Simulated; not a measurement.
Reactions of CH7ClSSi2 (`C[SiH2]S[SiH2]Cl`).

Program: an electronic-structure code. Geometries: PBE0-D4/def2-TZVP. ΔE: electronic, gas phase. CCSD(T)/CBS is the MP2 limit (def2-TZVPP, def2-QZVPP) plus CCSD(T) − MP2 in def2-TZVPP, frozen cores. This one scheme is used for every species. DFT in def2-TZVPP. B3LYP here is the variant with VWN-RPA as its local correlation; programs differ in this. Triplets are unrestricted, without spin–orbit coupling. def2 core potentials past Kr. For Ge, Sb outer-core shells are correlated without core-valence functions, which leaves a few kJ/mol of doubt a bond. Scalar relativity is left out up to krypton. One conformer a species, not always the lowest.

```csv
reaction,ωB97X-V (kJ/mol),CCSD/CBS(def2) (kJ/mol),B3LYP-D4 (kJ/mol)
`C[SiH2]S[SiH2]Cl` + `BN[SiH](C)C` → `BN([SiH2]C)[SiH](C)C` + `S[SiH2]Cl`,17,16,15
`C[SiH2]S[SiH2]Cl` + `[SH][SbH2]` → `C[SiH2][S][SbH2]` + `S[SiH2]Cl`,0,-2,-1
`C[SiH2]S[SiH2]Cl` + H–F → `C[SiH2]S[SiH2]F` + HCl,-47,-44,-48
`C[SiH2]S[SiH2]Cl` → `[CH2]` (triplet) + `[SiH3]S[SiH2]Cl`,488,468,470
`C[SiH2]S[SiH2]Cl` + `CCOCC` → `CCO[SiH2]C` + `CCS[SiH2]Cl`,-50,-55,-56
`C[SiH2]S[SiH2]Cl` + `O=[CH][GeH2][Cl]` → `C[SiH2]C=O` + `Cl[SiH2][S][GeH2][Cl]`,2,3,0
`C[SiH2]S[SiH2]Cl` + `C[SiH2]N[SiH2]F` → `C[SiH2]N[SiH2]Cl` + `C[SiH2]S[SiH2]F`,-2,0,-4
`C[SiH2]S[SiH2]Cl` + H₂ → `[SiH3]S[SiH2]Cl` + CH₄,-26,-27,-28
```

Problem. Give the CCSD(T)/CBS values in the same order. (Estimate.)

Solution. The calculation gave: 16, -2, -41, 480, -54, 3, 0, -23 kJ/mol.

Largest T1 diagnostic: 0.014, for `C[SiH2]C=O`.

Wall times of runs on species here (2 to 21 atoms): CCSD(T)/def2-QZVPP single point (5 runs), 0.15 to 5.5 s each on 2 threads; CCSD(T)/def2-TZVPP single point (21 runs), 0.1 s to 12 min each on 2 to 4 threads, plus one NVIDIA H100 GPU for 3 of the runs. They ran on various AMD EPYC, Arm Neoverse and Intel Xeon processors (where recorded). Some hosts and some GPUs were shared with other jobs. The program was a development build.
